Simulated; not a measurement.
## Nudged elastic band run: CH$_{5}$AlCl$_{2}$

Input file:

```yaml
crystal:
  periodic: [false, false, false]
  atoms:
    - { symbol: Al, position_ang: [0.051886, 0.222086, 0.323445] }
    - { symbol: C, position_ang: [0.044176, 0.446889, 2.251806] }
    - { symbol: H, position_ang: [-0.878152, 0.070913, 2.70021] }
    - { symbol: H, position_ang: [0.891713, -0.059426, 2.719901] }
    - { symbol: H, position_ang: [0.1216, 1.509082, 2.50556] }
    - { symbol: Cl, position_ang: [1.845955, 0.063952, -0.762619] }
    - { symbol: Cl, position_ang: [-1.728098, 0.191648, -0.798758] }
    - { symbol: H, position_ang: [-0.723121, -2.737066, 0.532316] }
    - { symbol: H, position_ang: [-0.05416, -2.851778, 0.843839] }
basis:
  gaussian: { orbitals: def2-SVP }
hamiltonian:
  xc: hf
neb:
  order_check: false
  images: 5
  f_tol: 0.05
  max_iterations: 60
  initial_path: linear
  final_atoms:
    - { symbol: Al, position_ang: [-0.22128807, -0.68197604, -0.80056262] }
    - { symbol: C, position_ang: [0.09325954, -0.19930734, 2.73580665] }
    - { symbol: H, position_ang: [-0.82357689, 0.24532205, 2.34639322] }
    - { symbol: H, position_ang: [0.21153718, 0.09050597, 3.77946051] }
    - { symbol: H, position_ang: [0.95312942, 0.16093491, 2.16996459] }
    - { symbol: Cl, position_ang: [1.55630012, 0.36169287, -1.18307685] }
    - { symbol: Cl, position_ang: [-2.02930238, 0.37531534, -0.88926535] }
    - { symbol: H, position_ang: [-0.20326571, -2.20932565, -0.51509088] }
    - { symbol: H, position_ang: [0.03500579, -1.28686212, 2.67207072] }
```

Run as:

```bash
$ dft run input.yaml --threads 1 --pin off --max-ram 2048MiB --backend cpu --events-out ev --progress --plain --runs-dir out
```

Output, in part (warnings, iteration lines, the closing report on the highest movable image, with atoms numbered from 0):

```
NEB end point (image 0): max|allowed force component| = 2.368e-2 eV/Å (the criterion of neb.relax_end_points is 1.000e-2)
NEB end point (image 6): max|allowed force component| = 2.193e-2 eV/Å (the criterion of neb.relax_end_points is 1.000e-2)
NEB iter   1: max|band force component| = 1.455e1 eV/Å  barrier→ = 10.8846 eV  barrier← = 11.3777 eV  Δτ_max = 0.2000 Å  (236 SCF iters)
NEB iter   2: max|band force component| = 4.277e0 eV/Å  barrier→ = 5.6842 eV  barrier← = 6.1772 eV  Δτ_max = 0.2000 Å  (152 SCF iters)
NEB iter   3: max|band force component| = 3.447e0 eV/Å  barrier→ = 3.8297 eV  barrier← = 4.3228 eV  Δτ_max = 0.2000 Å  (156 SCF iters)
NEB iter   4: max|band force component| = 4.748e0 eV/Å  barrier→ = 2.7794 eV  barrier← = 3.2725 eV  Δτ_max = 0.1030 Å  (153 SCF iters)
NEB iter   5: max|band force component| = 1.353e0 eV/Å  barrier→ = 2.3779 eV  barrier← = 2.8710 eV  Δτ_max = 0.1897 Å  (157 SCF iters)
NEB iter   6: max|band force component| = 9.782e-1 eV/Å  barrier→ = 1.8963 eV  barrier← = 2.3893 eV  Δτ_max = 0.1936 Å  (155 SCF iters)
NEB iter   7: max|band force component| = 8.619e-1 eV/Å  barrier→ = 1.5838 eV  barrier← = 2.0768 eV  Δτ_max = 0.2000 Å  (156 SCF iters)
NEB iter   8: max|band force component| = 1.915e0 eV/Å  barrier→ = 1.1864 eV  barrier← = 1.6795 eV  Δτ_max = 0.1003 Å  (157 SCF iters)
NEB iter   9: max|band force component| = 1.372e0 eV/Å  barrier→ = 0.7837 eV  barrier← = 1.2768 eV  Δτ_max = 0.0637 Å  (153 SCF iters)
NEB iter  10: max|band force component| = 1.482e0 eV/Å  barrier→ = 0.7573 eV  barrier← = 1.2504 eV  CI = image 2  Δτ_max = 0.1006 Å  (146 SCF iters)
NEB iter  11: max|band force component| = 1.659e0 eV/Å  barrier→ = 0.9315 eV  barrier← = 1.4246 eV  CI = image 2  Δτ_max = 0.2000 Å  (153 SCF iters)
NEB iter  12: max|band force component| = 1.453e0 eV/Å  barrier→ = 1.4638 eV  barrier← = 1.9569 eV  CI = image 2  Δτ_max = 0.1672 Å  (143 SCF iters)
NEB iter  13: max|band force component| = 1.551e0 eV/Å  barrier→ = 1.9343 eV  barrier← = 2.4273 eV  CI = image 2  Δτ_max = 0.2000 Å  (143 SCF iters)
NEB iter  14: max|band force component| = 7.718e-1 eV/Å  barrier→ = 1.9865 eV  barrier← = 2.4796 eV  CI = image 2  Δτ_max = 0.1222 Å  (144 SCF iters)
NEB iter  15: max|band force component| = 5.860e-1 eV/Å  barrier→ = 1.9321 eV  barrier← = 2.4251 eV  CI = image 2  Δτ_max = 0.0532 Å  (145 SCF iters)
NEB iter  16: max|band force component| = 3.201e-1 eV/Å  barrier→ = 1.8954 eV  barrier← = 2.3885 eV  CI = image 2  Δτ_max = 0.0406 Å  (143 SCF iters)
NEB iter  17: max|band force component| = 8.676e-2 eV/Å  barrier→ = 1.8951 eV  barrier← = 2.3881 eV  CI = image 2  Δτ_max = 0.0247 Å  (140 SCF iters)
NEB iter  18: max|band force component| = 3.661e-2 eV/Å  barrier→ = 1.8941 eV  barrier← = 2.3871 eV  CI = image 2  Δτ_max = 0.0000 Å  (282 SCF iters)
Total energy: -32690.74887295 eV, -1201.3628624955 hartree
Atom 0 at    -0.136365    -0.358546     0.107077 Å, force     0.006283    -0.000115    -0.009377 eV/Å
Atom 1 at     0.054876    -0.102794     2.189281 Å, force    -0.003267    -0.042146     0.002598 eV/Å
Atom 2 at    -0.842508    -0.166566     2.805549 Å, force    -0.002192     0.018026     0.004946 eV/Å
Atom 3 at     0.917979    -0.474213     2.743854 Å, force    -0.000121     0.001615    -0.001821 eV/Å
Atom 4 at     0.247447     0.963059     2.003151 Å, force    -0.008958     0.009093    -0.002167 eV/Å
Atom 5 at     1.659364     0.029266    -0.909403 Å, force     0.001223    -0.000094     0.000484 eV/Å
Atom 6 at    -1.981669     0.343195    -0.605273 Å, force    -0.005981     0.003665    -0.001953 eV/Å
Atom 7 at    -0.233595    -2.015253     0.580849 Å, force    -0.010001     0.008532     0.007211 eV/Å
Atom 8 at    -0.113730    -1.361848     1.400615 Å, force     0.023015     0.001425     0.000078 eV/Å
Dipole moment:     0.036759    -0.157767     0.566960 e Å
```

The run converged. Neighbouring images differ by up to 2.1 eV, so the band resolves the path poorly. Another band between the same ends (5 images) ends at a top of the same energy, where a vibrational analysis finds 1 clearly imaginary mode. The orbitals stay closed-shell, which can raise the energy where a bond breaks towards radicals; this wasn't checked here.

Final band (atoms are numbered from 1 in the order of the input):

```tsv
image	path coordinate (Å)	energy (kcal/mol)	Al1–C2 (Å)	H8–H9 (Å)	Al1–H8 (Å)
0	0.00	0.0	1.94	0.75	3.07
1	1.18	2.0	1.94	0.75	2.35
2	2.35	43.7	2.11	1.06	1.73
3	3.26	-4.6	2.66	1.96	1.56
4	4.17	-10.5	3.30	2.68	1.55
5	5.07	-11.1	3.55	3.05	1.55
6	5.98	-11.4	3.58	3.33	1.55
```

Run time: 2.1 min on 1 thread of Arm Neoverse V2 (shared host), peak memory 0.18 GiB.
